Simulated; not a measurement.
`C#CBF` + NH₃ → `C#CBN` + H–F at 298.15 K and 1 bar (ligand exchange at a B–F bond).

Gas-phase electronic energies from the program, PBE0-D4/def2-TZVP geometries. CCSD(T)/CBS is the MP2 limit (def2-TZVPP, def2-QZVPP) plus CCSD(T) − MP2 in def2-TZVPP, frozen cores. This one scheme is used for every species. One conformer a species, not always the lowest.

```csv
species,CCSD(T)/CBS energy (Eh),H − E (kJ/mol),S (J/(mol·K))
`C#CBF`,-201.88373,103.9,279.8
NH₃,-56.50880,100.5,192.4
`C#CBN`,-157.99831,171.3,284.2
H–F,-100.39570,33.5,173.6
```

H − E and S are ideal-gas, rigid-rotor, harmonic terms from PBE0-D4/def2-TZVP, for one conformer and one mirror image of each species. 1 Eh = 2625.50 kJ/mol, R = 8.31446 J/(mol·K).

Question: By hand: ΔE, ΔH, ΔS and ΔG.

Answer: ΔE = (-157.99831) + (-100.39570) − (-201.88373) − (-56.50880) = -0.00148 Eh = -3.9 kJ/mol. Δ(H − E) = 171.3 + 33.5 − 103.9 − 100.5 = 0.4, so ΔH = -3.5 kJ/mol. ΔS = 284.2 + 173.6 − 279.8 − 192.4 = -14.4 J/(mol·K). ΔG = -3.5 − 298.15 × (-14.4)/1000 = 0.8 kJ/mol.

Question: By hand: the equilibrium constant, and the temperature at which ΔG would vanish if ΔH and ΔS stayed fixed.

Answer: log₁₀ K = −ΔG/(RT ln 10) = -0.1. ΔG = 0 at ΔH/ΔS = 243 K, though so small a ΔH makes that figure unsure.

TΔS isn't small against ΔH here. The sign of ΔG lies within the doubt. A doubt of 5 kJ/mol in ΔE shifts log₁₀ K by 0.9 here. Other conformers and mirror images would add mixing entropy, several J/(mol·K) or more a flexible species. These are equilibria of isolated gas molecules and say nothing of rates. Largest T1 diagnostic: 0.015 (customary marks: 0.02 for closed shells, 0.045 for open ones).

Wall times of runs on species here (2 to 8 atoms): PBE0-D4/def2-TZVPP single point (4 runs), 0.15 to 2 s each; PBE0-D4/def2-TZVP relaxation (4 runs), 0.76 to 16 s each; CCSD(T)/def2-TZVPP single point (4 runs), 0.25 to 37 s each; PBE0-D4/def2-TZVP vibrational analysis (4 runs), 1.2 to 76 s each. They ran on 2 threads of AMD EPYC 7R13 or Arm Neoverse V1 (where recorded). Some hosts were shared with other jobs. The program was a development build.
